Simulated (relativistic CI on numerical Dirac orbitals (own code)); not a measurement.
**What each ingredient does to the levels of Rg⁶¹⁺**

Base calculation: Dirac-Coulomb-Breit CI, separate exchange-only KLI orbitals for each configuration, model QED (radiative potential, 1s self-energy scaled to tabulated hydrogen-like ionisation energies up to Z = 110 and extrapolated), unscaled Slater integrals.

Configuration list (outside the closed core [Ar] 3d10): 4s2 4p6 4d10 4f4, 4s2 4p6 4d10 4f3 5s, 4s2 4p5 4d10 4f5, 4s2 4p6 4d10 4f2 5s2, 4s 4p6 4d10 4f5, 4s2 4p6 4d10 4f2 5s 5p, 4s2 4p6 4d10 4f3 5d, 4s2 4p6 4d9 4f3 5s2, 4s2 4p6 4d10 4f2 5p2, 4s2 4p6 4d10 4f3 6s. Levels of other configurations are missing.

Variants: (1) configuration mixing switched off; (2) Breit term removed. Shifts of the energy above 4s2 4p6 4d10 4f4 3H_4, in cm⁻¹, for the lowest level and the first level of each name with at least 55 % of one term (blank where a level changes its place among those of its configuration and J or its character, or is not in the variant):

| Level | Base | Δ(1) | Δ(2) |
| --- | --- | --- | --- |
| 4s2 4p6 4d10 4f4 3H_4 | 0 | 0 | 0 |
| 4s2 4p6 4d10 4f4 3P_0 | 199966 | +2491 | -7428 |
| 4s2 4p6 4d10 4f4 5I_5 | 295205 | -404 | +10760 |
| 4s2 4p6 4d10 4f4 5F_1 | 346050 | +603 | +5518 |
| 4s2 4p6 4d10 4f4 5D_1 | 483263 | +2656 | +2325 |
| 4s2 4p6 4d10 4f4 5I_6 | 622513 | -510 | +21762 |
| 4s2 4p6 4d10 4f4 5F_2 | 687248 | +568 | +15502 |
| 4s2 4p6 4d10 4f4 3P_1 | 703685 | +1287 | +15873 |
| 4s2 4p6 4d10 4f4 3M_9 | 704527 | -643 | +34010 |
| 4s2 4p6 4d10 4f4 3L_8 | 711321 | -297 | +31605 |
| 4s2 4p6 4d10 4f4 1N_10 | 761470 | +25 | +39224 |
| 4s2 4p6 4d10 4f4 5D_0 | 831890 | +4049 | +11152 |

At this charge energies of transitions that change n are usually good to better than 1 %, and those within a shell (Δn = 0) to a few per cent.

Ionisation energy from the two ground configurations alone: base 3926.85 eV; Breit term removed 3929.37 eV.

LS names give the leading component of a level, which can be under half, so a name can repeat, a term be missing and a line seem to break the LS rules.

Cost: 3 timed runs behind this took 3.7 to 4.6 s of wall time each, on one thread (processor not recorded).
